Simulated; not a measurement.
Values are calculated unless marked as measured or tabulated.
All-electron atom: Hs II in [Rn] 5f14 6d5 7s2. Code: a radial shooting solver on a logarithmic mesh with Libxc functionals. Model: Dirac Kohn-Sham, BLYP, spin-unpolarised, spherical densities, point nucleus; open shells fill j = l - 1/2 first. Some entries of the table are withheld. Estimate them.

orbital,occ.,eigenvalue (hartree),<1/r> (bohr^-1),r(max) (bohr)
1s1/2,2,-6413.431,173.9,0.005743
2s1/2,2,-1280.469,45.85,0.03694
2p1/2,2,(1),45.51,0.02477
2p3/2,4,(2),27.52,0.03612
3s1/2,2,-339.3249,16.13,0.1059
3p1/2,2,-320.8955,15.95,0.09701
3p3/2,4,-242.7100,11.16,0.1191
3d3/2,4,-216.2615,11.06,0.09031
3d5/2,6,-202.3639,10.30,0.09580
4s1/2,2,-94.87963,6.860,0.2348
4p1/2,2,-86.29104,(3),0.2298
4p3/2,4,-64.34977,(4),0.2706
4d3/2,4,(5),4.916,0.2567
4d5/2,6,(6),4.646,0.2674
4f5/2,6,-31.25268,4.426,0.2199
4f7/2,8,-30.19342,4.326,0.2244
5s1/2,2,-23.75367,3.145,0.4707
5p1/2,2,(7),(8),0.4775
5p3/2,4,(9),(10),0.5558
5d3/2,4,-8.80490,2.177,0.5785
5d5/2,6,-7.93160,2.066,0.6014
6s1/2,2,-4.17349,1.355,0.9530
6p1/2,2,-2.94953,1.231,1.013
5f5/2,6,-1.96473,1.648,0.6647
6p3/2,4,-1.82338,0.9575,1.217
5f7/2,8,-1.79993,1.603,0.6784
7s1/2,2,-0.56671,0.4857,2.288
6d3/2,4,(11),0.6783,1.530
6d5/2,1,(12),0.6271,1.628

Answer. 
(1) 2p1/2 eigenvalue (hartree): -1239.015
(2) 2p3/2 eigenvalue (hartree): -913.0882
(3) 4p1/2 <1/r> (bohr^-1): 6.717
(4) 4p3/2 <1/r> (bohr^-1): 5.085
(5) 4d3/2 eigenvalue (hartree): -51.63668
(6) 4d5/2 eigenvalue (hartree): -47.97777
(7) 5p1/2 eigenvalue (hartree): -20.06952
(8) 5p1/2 <1/r> (bohr^-1): 3.020
(9) 5p3/2 eigenvalue (hartree): -13.98318
(10) 5p3/2 <1/r> (bohr^-1): 2.387
(11) 6d3/2 eigenvalue (hartree): -0.54295
(12) 6d5/2 eigenvalue (hartree): -0.46657

The run behind this took 0.25 s of wall time on one thread (processor not recorded).
